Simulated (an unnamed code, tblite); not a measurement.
Cost and result up the ladder for (F)3Ti-O-SiH3 (TiSiOF3H3) (9 atoms). Charge 0, multiplicity 1. Geometry: r2SCAN-D4/def2-SVP.

Cartesian coordinates in Å:
```
Ti -0.006 1.662 0.304
F 1.079 2.020 1.620
F -1.618 2.169 0.734
F 0.509 2.529 -1.119
O 0.005 -0.071 -0.020
Si 0.007 -1.723 -0.316
H 0.288 -1.952 -1.762
H 1.065 -2.359 0.517
H -1.328 -2.277 0.042
```

The unnamed code on 4 threads of Intel Xeon Platinum 8175M on a shared host; xTB runs through tblite. Times are rough, summed over both states, and most runs start from the orbitals of an earlier one. PBE0-D4/def2-TZVP serves as the yardstick here, not as an exact answer. The other state is a triplet.

The xTB rows come from tblite. HOMO above LUMO, or a gap near zero within one spin, warns that the state may not be the lowest or that an electron is smeared out.

xTB has no spin-polarisation term.

```csv
level,functions,wall time,vertical triplet (eV),difference from PBE0-D4/def2-TZVP (eV),remarks
GFN2-xTB,37,–,5.04,-0.86,–
GFN1-xTB,40,–,4.09,-1.81,–
PBE-D4/def2-TZVP,224,24 s,5.96,0.07,gap within one spin near zero (triplet)
r2SCAN-D4/def2-TZVP,224,40 s,6.06,0.16,–
PBE0-D4/def2-TZVP (with forces),224,45 s,5.90,0.00,–
```
